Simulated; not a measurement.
Reactions of `[CH3][Mo]([OH])(=[S])=[S]`.

Gas-phase electronic energies from the program, PBE0-D4/def2-TZVP geometries. CCSD(T)/CBS adds triple-zeta CCSD(T) − MP2 to the extrapolated MP2 energy (def2 sets, frozen cores). This one scheme is used for every species. Elements past krypton have def2 core potentials. For Mo, V, W outer-core shells are correlated without core-valence functions, which leaves a few kJ/mol of doubt a bond. Scalar relativity is left out up to krypton. One conformer a species, not always the lowest.

```
                                                                                                               reaction  CCSD(T)/CBS(def2) (kJ/mol)
                                                    `[CH3][Mo]([OH])(=[S])=[S]` + H–F → `[OH][Mo]([F])(=[S])=[S]` + CH₄                           ?
                                                  `[CH3][Mo]([OH])(=[S])=[S]` + NH₃ → `[NH2][Mo]([OH])(=[S])=[S]` + CH₄                           ?
                                        `[CH3][Mo]([OH])(=[S])=[S]` + `O=CF` → `[OH][Mo]([F])(=[S])=[S]` + acetaldehyde                         -90
                                                   `[CH3][Mo]([OH])(=[S])=[S]` + HCl → `[OH][Mo](=[S])(=[S])[Cl]` + CH₄                        -133
`[CH3][Mo]([OH])(=[S])=[S]` + `[NH]=[V]([NH2])([NH2])[Cl]` → `[CH3][Mo](=[S])(=[S])[Cl]` + `[NH]=[V]([NH2])([NH2])[OH]`                          10
                                                   `[CH3][Mo]([OH])(=[S])=[S]` + H–F → `[CH3][Mo]([F])(=[S])=[S]` + H₂O                           ?
                                                   `[CH3][Mo]([OH])(=[S])=[S]` + H₂O → `[OH][Mo]([OH])(=[S])=[S]` + CH₄                         -89
                                                  `[CH3][Mo]([OH])(=[S])=[S]` + HCl → `[CH3][Mo](=[S])(=[S])[Cl]` + H₂O                         -42
                           `[CH3][Mo]([OH])(=[S])=[S]` + `C=C(F)B[SiH3]` → `[CH3][Mo]([F])(=[S])=[S]` + `C=C(O)B[SiH3]`                         -32
      `[CH3][Mo]([OH])(=[S])=[S]` + `[O]=[W](=[O])([OH])[OH]` → `[OH][Mo]([OH])(=[S])=[S]` + `[CH3][W](=[O])(=[O])[OH]`                          13
```

(1) Fill in the missing values. (An estimate is asked.)

Largest T1 diagnostic: 0.031, for `[NH]=[V]([NH2])([NH2])[Cl]`, so its coupled-cluster energy is less sure.

Answers

(1) The calculation gave: `[CH3][Mo]([OH])(=[S])=[S]` + H–F → `[OH][Mo]([F])(=[S])=[S]` + CH₄: -107.2 kJ/mol; `[CH3][Mo]([OH])(=[S])=[S]` + NH₃ → `[NH2][Mo]([OH])(=[S])=[S]` + CH₄: -73.4 kJ/mol; `[CH3][Mo]([OH])(=[S])=[S]` + H–F → `[CH3][Mo]([F])(=[S])=[S]` + H₂O: -17.7 kJ/mol.

Wall-clock times of runs on species here (2 to 12 atoms): PBE0-D4/def2-TZVP relaxation (20 runs), 0.65 s to 5 min each; PBE0-D4/def2-TZVP vibrational analysis (19 runs), 0.8 s to 6.2 min each. They ran on 2 to 4 threads of various AMD EPYC, Arm Neoverse and Intel Xeon processors (where recorded). Some hosts were shared, and the program was a development build.
